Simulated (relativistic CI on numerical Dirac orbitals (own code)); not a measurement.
Method of calculation: Dirac-Coulomb-Breit CI, orbitals from a KLI potential per configuration, model QED, unscaled Slater integrals (own radial code, finite nucleus).

The strongest absorption lines from the ground level of an ion, among the configurations computed and to levels below about 3710 eV (vacuum wavelength in Å, gf): 3.4050 (0.99), 3.4076 (0.6), 9.4175 (0.98), 9.7732 (0.97), 20.540 (0.43), 20.588 (0.83), 20.695 (0.92), 20.704 (0.48).

Problem. Which ion is it?
A. Th LXXIII
B. No LXXXIII
C. Pt LIX
D. Th LXXI

Solution. D. Th LXXI has 20 electrons and the ground level 3s2 3p6 3d2 3F_2; the strongest line goes to 3s2 3p5 3d2 4s 3G°_3. The pattern of lines fixes the number of electrons, and along that sequence the line energies rise steadily with the charge (about as its square where n changes within one kind of shell, about linearly where n is kept but much faster in heavy ions where fine structure, which grows about as Z⁴, sets the gap, and irregularly where shells cross), which fixes Z. Configurations outside the model, such as inner-shell arrays, can give stronger lines. At this charge energies of transitions that change n are usually good to better than 1 %, and those within a shell (Δn = 0) to a few per cent.

LS names give the leading component of a level, which can be under half, so a name can repeat, a term be missing and a line seem to break the LS rules.

The run behind this took 1.6 s of wall time on one thread of Arm Neoverse N1. The host was shared with other jobs.
